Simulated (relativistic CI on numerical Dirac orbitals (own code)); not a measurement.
Line list: Electric-dipole lines, Fm³²⁺

Computed by Dirac-Coulomb-Breit CI, orbitals from a KLI potential per configuration, a model potential for QED, unscaled Slater integrals (own radial code, finite nucleus).

Configuration list (outside the closed core [Kr] 4d10): 4f14 5s2 5p6, 4f14 5s2 5p5 5d, 4f14 5s 5p6 5d, 4f14 5s2 5p5 5f, 4f14 5s2 5p5 5g, 4f14 5s 5p6 5f, 4f14 5s2 5p5 6s, 4f14 5s 5p6 5g, 4f14 5s2 5p5 6p, 4f13 5s2 5p6 5d, 4f14 5s 5p6 6s, 4f14 5s2 5p5 6d, 4f14 5s 5p6 6p, 4f14 5s2 5p5 6f, 4f14 5p6 5d 5f, 4f14 5s2 5p5 7s, 4f14 5p6 5d2, 4f14 5p5 5d3, 4f14 5p5 5d2 5f, 4f14 5p5 5d2 5g, 4f14 5p5 5d2 6s, 4f14 5p6 5f2, 4f14 5p5 5d 5f2, 4f14 5p5 5f3, 4f14 5p5 5f2 5g, 4f14 5p5 5f2 6s, 4f14 5p6 5g2, 4f14 5p5 5d 5g2, 4f14 5p5 5f 5g2, 4f14 5p5 5g3, 4f14 5p5 5g2 6s. Double excitations out of closed p, d and f shells are left out; levels of such configurations are missing from the list, as are those of other unlisted configurations, and high levels can miss mixing partners. These lack a partner that the ground configuration has and come out too high: 4f14 5s2 5p5 6p, 4f13 5s2 5p6 5d, 4f14 5s2 5p5 6d, 4f14 5s2 5p5 6f, 4f14 5s2 5p5 7s.

| λ vac (Å) | Lower | Upper | A (s⁻¹) | gf | Branching (%) |
| --- | --- | --- | --- | --- | --- |
| 48.184 | 4f14 5s2 5p6 1S_0 [1] | 4f14 5s2 5p5 5d 1P°_1 [11] | 3.67e+12 | 3.83e+00 | 100.0 |
| 57.569 | 4f14 5s2 5p5 5d 3P°_1 [3] | 4f14 5s 5p6 5d 3D_1 [22] | 1.33e+12 | 1.98e+00 | 42.8 |
| 57.832 | 4f14 5s2 5p5 5d 3F°_3 [4] | 4f14 5s 5p6 5d 3D_2 [23] | 1.33e+12 | 3.34e+00 | 54.1 |
| 58.151 | 4f14 5s2 5p5 5d 3F°_4 [6] | 4f14 5s 5p6 5d 3D_3 [26] | 1.23e+12 | 4.37e+00 | 52.8 |
| 58.297 | 4f14 5s2 5p5 5f 3G_4 [16] | 4f14 5s 5p6 5f 3F°_3 [59] | 1.20e+12 | 4.29e+00 | 38.3 |
| 66.949 | 4f14 5s2 5p5 5d 3F°_2 [10] | 4f14 5s2 5p5 5f 3G_3 [30] | 1.04e+12 | 4.91e+00 | 94.9 |
| 67.216 | 4f14 5s2 5p5 5d 3D°_2 [5] | 4f14 5s2 5p5 5f 3F_3 [17] | 7.74e+11 | 3.67e+00 | 73.5 |
| 67.472 | 4f14 5s2 5p5 5d 3F°_3 [4] | 4f14 5s2 5p5 5f 3G_4 [16] | 1.03e+12 | 6.30e+00 | 94.2 |
| 68.106 | 4f14 5s 5p6 5d 3D_2 [23] | 4f14 5s 5p6 5f 3F°_3 [59] | 1.10e+12 | 5.37e+00 | 35.1 |
| 70.321 | 4f14 5s2 5p5 5d 1P°_1 [11] | 4f14 5s2 5p5 5f 3F_2 [31] | 8.81e+11 | 3.26e+00 | 77.2 |
| 72.801 | 4f14 5s2 5p5 5d 3P°_2 [12] | 4f14 5s2 5p5 5f 3D_3 [32] | 9.88e+11 | 5.50e+00 | 88.8 |
| 73.257 | 4f14 5s2 5p5 5d 3F°_4 [6] | 4f14 5s2 5p5 5f 3G_5 [18] | 8.89e+11 | 7.86e+00 | 100.0 |
| 73.474 | 4f14 5s2 5p5 5d 3F°_3 [13] | 4f14 5s2 5p5 5f 3G_4 [33] | 8.87e+11 | 6.46e+00 | 99.8 |
| 73.481 | 4f14 5s2 5p5 5d 1D°_2 [7] | 4f14 5s2 5p5 5f 1F_3 [19] | 6.57e+11 | 3.72e+00 | 81.9 |
| 73.668 | 4f14 5s2 5p5 5d 3D°_3 [8] | 4f14 5s2 5p5 5f 3F_4 [20] | 8.14e+11 | 5.96e+00 | 88.5 |
| 75.523 | 4f14 5s2 5p6 1S_0 [1] | 4f14 5s2 5p5 5d 1P°_1 [9] | 1.24e+12 | 3.18e+00 | 100.0 |
| 79.683 | 4f14 5s2 5p5 5f 3G_4 [16] | 4f14 5s2 5p5 5g 3H°_5 [42] | 7.07e+11 | 7.40e+00 | 95.9 |
| 81.782 | 4f14 5s2 5p5 5f 3G_5 [18] | 4f14 5s2 5p5 5g 3H°_6 [40] | 6.83e+11 | 8.90e+00 | 99.9 |
| 81.827 | 4f14 5s2 5p5 5f 3G_4 [33] | 4f14 5s2 5p5 5g 3H°_5 [87] | 6.83e+11 | 7.54e+00 | 99.7 |
| 81.982 | 4f14 5s2 5p5 5f 3F_4 [20] | 4f14 5s2 5p5 5g 3G°_5 [46] | 6.54e+11 | 7.25e+00 | 92.5 |

Terms are leading LS components. Brackets give the number of a level in order of energy, since labels repeat. The list gives strong lines, with weight on those to low levels, without lines whose two gauges differ by over a factor of 2.5, among the lowest 400 of 5926 levels, so that lines to higher ones, which can be the strongest, are missing. Levels whose partners in the same complex of configurations lie outside the list can be far off, and so can their lines. Rates are taken at the computed energies, electric ones in the length gauge.

At this charge energies of transitions that change n are usually good to better than 1 %, and those within a shell (Δn = 0) to a few per cent.

LS names give the leading component of a level, which can be under half, so a name can repeat, a term be missing and a line seem to break the LS rules.

Timing: the run behind this took 6.1 s on one thread of Intel Xeon Platinum 8559C (Emerald Rapids). The host was shared with other jobs, which can slow a run.
